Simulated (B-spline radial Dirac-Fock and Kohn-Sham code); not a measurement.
**Electron momentum distribution of Rn³⁶⁺: Compton profiles**

System: the Rn³⁶⁺ ion in the configuration 1s2 2s2 2p6 3s2 3p6 3d10 4s2 4p6 4d10 4f4.

The run's input, task.json:

```json
{"items": [{
  "Z": 86,
  "q": 36,
  "cfg": [[1, 0, 2], [2, 0, 2], [2, 1, 6], [3, 0, 2], [3, 1, 6], [3, 2, 10], [4, 0, 2], [4, 1, 6], [4, 2, 10], [4, 3, 4]],
  "A": 222,
  "rrms": 5.6915,
  "do": ["scatter"],
  "s": [0.0, 0.05, 0.1, 0.15, 0.2, 0.25, 0.3, 0.35, 0.4, 0.45, 0.5, 0.6, 0.7, 0.8, 0.9, 1.0, 1.1, 1.2, 1.4, 1.6, 1.8, 2.0, 2.5, 3.0, 3.5, 4.0, 5.0, 6.0],
  "pz": [0, 0.1, 0.14, 0.2, 0.29, 0.41, 0.59, 0.84, 1.2, 1.7, 2.4, 3.5, 4.9, 7.0, 10.0, 14.0, 20.0, 29.0, 41.0, 59.0, 84.0],
  "hv_scatter": [1000, 5000, 10000, 20000, 30000, 50000, 100000, 500000]
}]}
```

Launch: `python xray_run.py task.json out`

Method: the impulse approximation on Dirac-Fock orbitals of the configuration average with a finite nucleus. Computed with a radial atomic solver. pz is in atomic units of momentum; subshell profiles are per electron, for a selection of subshells; open shells are spread over both j values by their weights.

```csv
pz,J total,J 2p1/2,J 4d3/2,J 4d5/2,J 4f7/2
3.5,2.016,0.0142,0.0576,0.0586,0.0457
4.9,1.748,0.0142,0.0515,0.0520,0.0446
7,1.295,0.0141,0.0338,0.0331,0.0387
10,0.8163,0.0139,0.0111,0.0103,0.0238
14,0.4993,0.0133,0.00302,0.00305,0.00886
20,0.2681,0.0116,0.00257,0.00260,0.00162
29,0.1179,0.00801,0.00101,0.000932,0.000140
41,0.04808,0.00410,0.000188,0.000158,8.53e-06
59,0.01744,0.00134,1.84e-05,1.37e-05,< 1e-6
84,0.006326,0.000321,1.39e-06,< 1e-6,< 1e-6
```

Q: What is the peak value J(0), and which subshell contributes most to it?

A: J(0) = 2.298. The 4d5/2 subshell gives the largest part, 16 %.

Mean momentum ⟨p⟩ by subshell (a.u.): 1s1/2 98.3, 2s1/2 35.0, 2p1/2 45.7, 2p3/2 38.2, 3s1/2 17.6, 3p1/2 21.0, 3p3/2 18.8, 3d3/2 22.5, 3d5/2 21.8, 4s1/2 9.97, 4p1/2 11.2, 4p3/2 10.4, 4d3/2 11.7, 4d5/2 11.4, 4f5/2 12.7, 4f7/2 12.6.
